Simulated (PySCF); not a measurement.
## (Me2Al-mu-NMe2)2: 4 charge schemes on one density

Compound: (Me2Al-mu-NMe2)2, C8H24Al2N2.
Geometry (PBE0-D3(BJ)/def2-SVP, Å), atoms numbered from 1 in this order:
```
atom  x, y, z in Å
Al1    0.7076   -1.1988    0.1881
C2     2.3672   -0.9580    1.2202
C3     0.2243   -3.0004   -0.4437
N4    -0.8045   -0.2871    1.1010
C5    -2.0889   -0.9602    0.8986
C6    -0.5985   -0.0373    2.5276
Al7   -0.5547    1.2951   -0.0765
C8     0.5363    2.6575    0.8364
C9    -2.2259    1.8412   -0.9651
N10    0.5918    0.1698   -1.2484
C11   -0.1044   -0.3096   -2.4439
C12    1.8690    0.7724   -1.6300
H13    2.3539   -1.5691    2.1395
H14    2.5630    0.0819    1.5303
H15    3.2457   -1.2902    0.6399
H16    1.0135   -3.4088   -1.0990
H17    0.1369   -3.7002    0.4057
H18   -0.7215   -3.0597   -1.0063
H19   -2.1219   -1.9304    1.4253
H20   -2.2670   -1.1563   -0.1682
H21   -2.9278   -0.3436    1.2672
H22   -1.3991    0.6007    2.9434
H23   -0.5918   -0.9802    3.1038
H24    0.3606    0.4694    2.6972
H25    1.4577    2.2664    1.2986
H26    0.8411    3.4531    0.1344
H27   -0.0387    3.1543    1.6371
H28   -2.7840    1.0281   -1.4570
H29   -2.0244    2.6041   -1.7374
H30   -2.9149    2.3112   -0.2416
H31   -0.3052    0.5156   -3.1500
H32    0.4885   -1.0752   -2.9751
H33   -1.0710   -0.7629   -2.1818
H34    1.7214    1.6242   -2.3183
H35    2.5212    0.0418   -2.1418
H36    2.4033    1.1410   -0.7446
```

Density: PBE0/pcSseg-1 (pcSseg-2 on Al) (PySCF); schemes: Mulliken, IAO, Hirshfeld and ESP-fitted. One conformer (not necessarily the lowest) at the PBE0-D3(BJ)/def2-SVP geometry, without solvent, vibrations or thermal averaging.

Problem. Atoms with like bonding are taken together and averaged. Which atoms carry the lowest charge in the Mulliken, IAO, Hirshfeld and ESP-fitted schemes?

Solution. The schemes don't all agree: Mulliken N4/N10 (-0.967); IAO C2/C3/C8/C9 (-0.792); Hirshfeld C2/C3/C8/C9 (-0.284); ESP-fitted C2/C3/C8/C9 (-0.828).

Problem. At which atom do the 4 schemes differ most?

Solution. At N4/N10: from -0.967 (Mulliken) to -0.121 e (ESP-fitted), 0.846 e apart.

Problem. Give the atomic charges in each scheme.

Solution. In e; atoms taken as equivalent share a row and are averaged (×n: the atom named and its like, n in all):

```csv
atom,environment,Mulliken,IAO,Hirshfeld,ESP-fitted
Al1/Al7,aluminium bonded to 2 C and 2 N,+0.866,+1.013,+0.449,+0.926
C2/C3/C8/C9,carbon bonded to Al and 3 H,-0.717,-0.792,-0.284,-0.828
N4/N10,nitrogen bonded to 2 Al and 2 C,-0.967,-0.500,-0.171,-0.121
C5/C6/C11/C12,carbon bonded to N and 3 H,-0.081,-0.285,-0.060,-0.389
H13 (×12),hydrogen on C2,+0.149,+0.139,+0.024,+0.147
H19 (×12),hydrogen on C5,+0.134,+0.135,+0.044,+0.125
```

Mean size of the charges over all atoms: IAO 0.295 e, Mulliken 0.285 e, ESP-fitted 0.284 e, Hirshfeld 0.095 e. Each set sums to the total charge, 0, to within 0.001 e. The Mulliken scheme gives each basis function's population to the atom it is centred on and halves the overlap population of two atoms between them.

Some averages cover members that differ in this geometry: C5/C6/C11/C12, ESP-fitted -0.413 to -0.359; H19 (×12), Mulliken +0.121 to +0.162; C2/C3/C8/C9, ESP-fitted -0.843 to -0.812; H19 (×12), ESP-fitted +0.114 to +0.140 e.

Problem. Sum the charges by element.

Solution. 
```csv
element,atoms,Mulliken,IAO,Hirshfeld,ESP-fitted
Al,2,+1.731,+2.025,+0.898,+1.852
C,8,-3.194,-4.309,-1.377,-4.867
N,2,-1.934,-1.000,-0.342,-0.243
H,24,+3.397,+3.284,+0.820,+3.258
```

Problem. How many electrons does the Hirshfeld scheme count on C2?

Solution. Its own charge is -0.283 e, so Z − q = 6.283.

Problem. How closely do the schemes follow one another over all atoms?

Solution. Correlation coefficient and root-mean-square difference: IAO with Hirshfeld 0.98, 0.255 e; IAO with ESP-fitted 0.97, 0.099 e; Mulliken with IAO 0.94, 0.136 e; Hirshfeld with ESP-fitted 0.94, 0.255 e; Mulliken with Hirshfeld 0.93, 0.271 e; Mulliken with ESP-fitted 0.84, 0.228 e.

Run time: the PBE0/pcSseg-1 Al:pcSseg-2 NMR shielding run behind this (36 atoms in its input) took 2.1 min (wall time) on 2 threads of AMD EPYC 7R43, with a peak memory of 2.9 GiB. The host was shared with other jobs.
